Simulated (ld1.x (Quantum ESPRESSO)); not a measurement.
LDA (PZ) TM dataset for Po (Z = 84), scalar-relativistic all-electron reference.

Po (Z = 84), norm-conserving Troullier–Martins (Kleinman–Bylander form), made with ld1.x (Quantum ESPRESSO) 7.5 (LDA (PZ), scalar-relativistic). Core [Xe] 4f14, reference 5d10 6s2 6p4. Waves: 6s (bound): rc 1.45 bohr; 5d (bound): rc 1.00 bohr; 6p (bound): rc 1.15 bohr. Local part: the p channel. Core correction: none.

All-electron outer shells of the reference configuration (LDA (PZ), scalar-relativistic, ld1.x):

```tsv
shell	level (eV)	outermost node (bohr)	outermost maximum (bohr)
5s	-172.13	0.43	0.76
5p	-106.27	0.47	0.83
5d	-33.33	0.50	0.99
6s	-17.20	0.96	1.79
6p	-5.82	1.11	2.30
```

(1) Does the generator finish with these settings?

Answers

(1) No. ld1.x (Quantum ESPRESSO) 7.5 stopped with "run_pseudo: Errors in PS-KS equation": the pseudo-atom solver did not find the valence states with the expected number of nodes, which is the usual sign of a ghost state. Before that it printed "Warning: n=3, l=2 expected 0 nodes, found *".

Run time: the calculation behind this lasted 0.78 s of wall time on one thread (processor not recorded).
